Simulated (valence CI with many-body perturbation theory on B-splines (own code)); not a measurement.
## E1 transitions of Ra VII

Calculated by relativistic CI+MBPT: four valence electrons over a frozen Dirac-Fock core [Xe] 4f14 5d10, a basis of 11 s, 11 p, 10 d, 8 f, 5 g, 2 h functions for each j, with the one-electron correlation potential Σ1, the two-electron term Σ2, the three-electron term Σ3, Breit, model QED; selected CI, second order for the rest, scaled by the run's own slope (own B-spline code, finite nucleus).

With an open or low-lying f shell, different configurations can be misplaced against each other by up to about 5,000 cm⁻¹. No measured levels were compared; by estimate levels hold to about 250 cm⁻¹ or 0.2 % of their energy and the worst to 1 %, as in measured heavy ions of charge 2 to 7; those with d or f electrons hold less well. The list stops below the first excitations out of the core.

Lines 201 to 250 of 474 in falling wavelength, among levels below 45.668 eV, chosen from the strongest by gf and those to the six lowest levels. Wavelengths and rates use the calculated energies, so an error of 500 cm⁻¹ moves a line at 159.9 nm by 0.8 % and its rate by three times that or more. Electric multipoles are in the length gauge, E1 and E2 with the static RPA response of the core. Weak lines are less certain than strong ones. Lines between different terms over intervals too small for the method are left out, as are lines whose strength nearly cancels. The highest levels of a list are the least certain.

Levels are named by their leading jj configuration (3d3/2^4 stands for four electrons in 3d with j = 3/2), which in mixed levels can hold well under half, so a name can repeat and another be missing. Letters in brackets count levels of one name in rising energy.

```
λ vac (nm)                       Upper                       Lower   A (s⁻¹)  S (a.u.)
     159.9      (6s^2 6p3/2 6d5/2) J=3      (5f5/2 6s^2 6p3/2) J=3  2.14e+06  3.02e-02
     159.9      (6s 6p1/2^2 6d3/2) J=2      (6s^2 6p3/2 6d5/2) J=2  4.35e+03  4.38e-05
     159.8      (6s 6p1/2^2 6p3/2) J=1          (6s^2 6p3/2^2) J=0  5.52e+05  3.34e-03
     158.3      (5f5/2 6s 6p1/2^2) J=2      (5f5/2 6s^2 6p3/2) J=3  9.92e+05  9.72e-03
     156.2      (5f7/2 6s 6p1/2^2) J=4      (5f7/2 6s^2 6p3/2) J=5  2.89e+06  4.89e-02
     154.0      (6s^2 6p1/2 7p1/2) J=1  (6s 6p1/2 6p3/2^2) J=2 [b]  2.97e+07  1.60e-01
     153.1      (5f7/2 6s 6p1/2^2) J=3      (5f5/2 6s^2 6p3/2) J=4  5.29e+06  6.57e-02
     152.2      (5f5/2 6s 6p1/2^2) J=3      (5f5/2 6s^2 6p3/2) J=3  1.17e+05  1.43e-03
     151.8  (6s 6p1/2 6p3/2^2) J=2 [b]      (5f5/2 6s^2 6p1/2) J=3  3.55e+06  3.06e-02
     151.7      (5f5/2 6s^2 6p3/2) J=2      (6s 6p1/2^2 6p3/2) J=1  3.87e+04  3.34e-04
     151.1      (5f7/2 6s 6p1/2^2) J=4      (5f7/2 6s^2 6p3/2) J=4  6.60e+05  1.01e-02
     149.0         (6s^2 6p3/2 7s) J=2      (5f7/2 6s^2 6p3/2) J=2  3.94e+05  3.21e-03
     148.8      (6s 6p1/2^2 6d5/2) J=3      (6s^2 6p3/2 6d3/2) J=3  6.77e+04  7.70e-04
     148.3            (6s 6p3/2^3) J=2      (5f5/2 6s^2 6p3/2) J=3  2.56e+06  2.06e-02
     147.4      (6s^2 6p1/2 7p3/2) J=1         (6s^2 6p1/2 7s) J=1  4.10e+08  1.94e+00
     146.5      (6s^2 6p1/2 7p1/2) J=0  (6s 6p1/2 6p3/2^2) J=1 [b]  5.99e+06  9.30e-03
     146.0      (6s 6p1/2^2 6d5/2) J=3      (6s^2 6p3/2 6d3/2) J=2  9.14e+04  9.83e-04
     145.6      (6s^2 6p1/2 7p3/2) J=2         (6s^2 6p1/2 7s) J=1  1.40e+09  1.06e+01
     144.5      (5f5/2 6s^2 6p3/2) J=1      (6s 6p1/2^2 6p3/2) J=1  2.70e+03  1.20e-05
     144.2      (6s^2 6p1/2 7p3/2) J=1         (6s^2 6p1/2 7s) J=0  1.01e+09  4.50e+00
     144.0      (5f7/2 6s 6p1/2^2) J=4      (5f5/2 6s^2 6p3/2) J=3  1.34e+04  1.78e-04
     143.6      (6s^2 6p1/2 7p1/2) J=1  (6s 6p1/2 6p3/2^2) J=1 [a]  2.78e+06  1.22e-02
     141.6      (6s 6p1/2^2 6d5/2) J=3      (6s^2 6p3/2 6d5/2) J=4  2.63e+06  2.58e-02
     139.1            (6s 6p3/2^3) J=1      (5f5/2 6s^2 6p3/2) J=1  3.80e+05  1.51e-03
     138.8      (6s 6p1/2^2 6d3/2) J=1         (6s^2 6p1/2 7s) J=1  4.34e+06  1.72e-02
     138.2         (6s^2 6p3/2 7s) J=1      (5f7/2 6s^2 6p3/2) J=2  3.81e+07  1.49e-01
     136.0      (6s 6p1/2^2 6d3/2) J=1         (6s^2 6p1/2 7s) J=0  1.58e+05  5.86e-04
     135.5      (5f7/2 6s 6p1/2^2) J=3      (5f7/2 6s^2 6p3/2) J=3  1.08e+06  9.26e-03
     135.1      (5f7/2 6s 6p1/2^2) J=3      (5f5/2 6s^2 6p3/2) J=2  2.95e+04  2.52e-04
     135.0      (6s 6p1/2^2 6d3/2) J=2         (6s^2 6p1/2 7s) J=1  2.42e+07  1.47e-01
     134.4      (6s 6p1/2^2 6d5/2) J=3      (6s^2 6p3/2 6d5/2) J=2  4.88e+05  4.09e-03
     133.0            (6s 6p3/2^3) J=1      (5f5/2 6s^2 6p3/2) J=2  2.72e+06  9.47e-03
     130.8         (6s^2 6p1/2 7s) J=1      (5f5/2 6s^2 6p1/2) J=2  4.42e+06  1.46e-02
     130.3      (6s^2 6p1/2 7p1/2) J=0  (6s 6p1/2 6p3/2^2) J=1 [a]  2.99e+08  3.27e-01
     129.7         (6s^2 6p3/2 7s) J=2      (5f5/2 6s^2 6p3/2) J=1  3.23e+04  1.74e-04
     129.6      (6s^2 6p1/2 7p1/2) J=1      (6s 6p1/2 6p3/2^2) J=0  9.88e+06  3.19e-02
     128.8      (6s^2 6p1/2 7p1/2) J=1      (6s^2 6p1/2 6d5/2) J=2  1.77e+07  5.59e-02
     128.3      (5f7/2 6s 6p1/2^2) J=3      (5f7/2 6s^2 6p3/2) J=4  8.39e+05  6.12e-03
     127.0      (6s 6p1/2^2 6p3/2) J=1          (6s^2 6p3/2^2) J=2  6.88e+06  2.09e-02
     126.7      (5f5/2 6s^2 6p3/2) J=3      (6s 6p1/2^2 6p3/2) J=2  2.56e+05  1.80e-03
     126.3      (5f7/2 6s^2 6p3/2) J=2      (6s 6p1/2^2 6p3/2) J=1  8.06e+05  4.01e-03
     124.7         (6s^2 6p3/2 7s) J=2      (5f7/2 6s^2 6p3/2) J=3  6.98e+05  3.34e-03
     124.4         (6s^2 6p3/2 7s) J=2      (5f5/2 6s^2 6p3/2) J=2  1.23e+05  5.84e-04
     123.1      (5f7/2 6s 6p1/2^2) J=3      (5f5/2 6s^2 6p3/2) J=3  4.30e+06  2.77e-02
     121.5         (6s^2 6p3/2 7s) J=1      (5f5/2 6s^2 6p3/2) J=1  6.35e+04  1.69e-04
     121.0      (6s^2 6p1/2 7p1/2) J=1      (6s^2 6p1/2 6d3/2) J=1  3.03e+08  7.93e-01
     119.3      (6s^2 6p1/2 7p3/2) J=1  (6s 6p1/2 6p3/2^2) J=1 [b]  6.78e+07  1.70e-01
     118.1      (6s^2 6p1/2 7p3/2) J=2  (6s 6p1/2 6p3/2^2) J=1 [b]  1.22e+08  4.95e-01
     116.8         (6s^2 6p3/2 7s) J=1      (5f5/2 6s^2 6p3/2) J=2  5.84e+06  1.38e-02
     116.1      (5f5/2 6s^2 6p3/2) J=2      (6s 6p1/2^2 6p3/2) J=2  7.83e+04  3.02e-04
```

The calculation behind this took 4.3 min of wall time on one thread of Intel Xeon at 2.3 GHz. The host was shared with other jobs.
